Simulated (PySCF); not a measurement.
H₂Al₂F₄, triplet, geometry from GFN2-xTB of the parent state (such geometries of metal compounds can be far from the true shape) (a higher spin typed on purpose: for a closed-shell molecule this is an excited state).

Here is a job for PySCF.
```python
from pyscf import gto, scf, dft

mol = gto.Mole()
mol.atom = '''
    Al    1.26899936    0.00390037    0.00215817
    Al   -1.26899936   -0.00390037   -0.00215817
    H    -0.00373604    1.21325691    0.00411433
    F     2.02790463    0.00134015    1.44625611
    F     2.03278201    0.01114068   -1.43935016
    H     0.00373604   -1.21325691   -0.00411433
    F    -2.03278201   -0.01114068    1.43935016
    F    -2.02790463   -0.00134015   -1.44625611
'''
mol.basis = 'def2-sv(p)'
mol.spin = 2
mol.verbose = 4
mol.build()

mf = dft.ROKS(mol)
mf.xc = 'b3lyp'
mf = mf.density_fit(auxbasis='def2-universal-jkfit')
mf.kernel()
```

Question: What does this run give for the number of basis functions, total energy, <S^2>, Mulliken (on the basis functions themselves) charges in atom order, nuclear repulsion energy?

Answer: 
- number of basis functions: 96
- total energy: -885.048406 Ha
- <S^2>: 2.000
- Mulliken (on the basis functions themselves) charges in atom order: Al1 0.56, Al2 0.56, H3 0.08, F4 -0.32, F5 -0.32, H6 0.08, F7 -0.32, F8 -0.32
- nuclear repulsion energy: 353.4892 Eh

These values belong to the state on which the SCF converged, which isn't shown to be the lowest.
